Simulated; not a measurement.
Reactions of C$_{2}$H$_{7}$AsSi (`C[As]1C[SiH2]1`).

Calculated with an electronic-structure code (gas phase, PBE0-D4/def2-TZVP geometries, no zero-point term in ΔE). CCSD(T)/CBS is the MP2 limit (def2-TZVPP, def2-QZVPP) plus CCSD(T) − MP2 in def2-TZVPP, frozen cores. This one scheme is used for every species. Functionals use def2-TZVPP. def2 core potentials past Kr. For As, Br, Sn outer-core shells are correlated without core-valence functions, which leaves a few kJ/mol of doubt a bond. Scalar relativity is left out up to krypton. Each species was taken in one conformer, which may not be the lowest.

```tsv
reaction	CCSD(T)/CBS(def2) (kcal/mol)
`C[As]1C[SiH2]1` + `FB[SiH3]` → `[SiH3][As]1C[SiH2]1` + `CBF`	-27.5
`C[As]1C[SiH2]1` + `O[SiH2][SiH](O)F` → `C1[SiH2][AsH]1` + `CO[SiH2][SiH](O)F`	16.3
`C[As]1C[SiH2]1` + `[OH][SnH]([OH])[Br]` → `C[O][SnH]([OH])[Br]` + `C1[SiH2][AsH]1`	?
`C[As]1C[SiH2]1` + `[OH][Al]([F])[Cl]` → `C[O][Al]([F])[Cl]` + `C1[SiH2][AsH]1`	17.3
```

Question: Fill in the missing values. (Estimate.)

Answer: Computed: `C[As]1C[SiH2]1` + `[OH][SnH]([OH])[Br]` → `C[O][SnH]([OH])[Br]` + `C1[SiH2][AsH]1`: +16.7 kcal/mol.

Largest T1 diagnostic: 0.014, for `FB[SiH3]`.

Wall-clock times of runs on species here: PBE0-D4/def2-TZVP vibrational analysis (8 runs), 35 s to 2.8 min each. They ran on 2 to 4 threads of AMD EPYC 7R13 or Arm Neoverse V2 (where recorded), plus one NVIDIA H100 GPU for one of the runs. Some shared hosts and GPUs; development build.
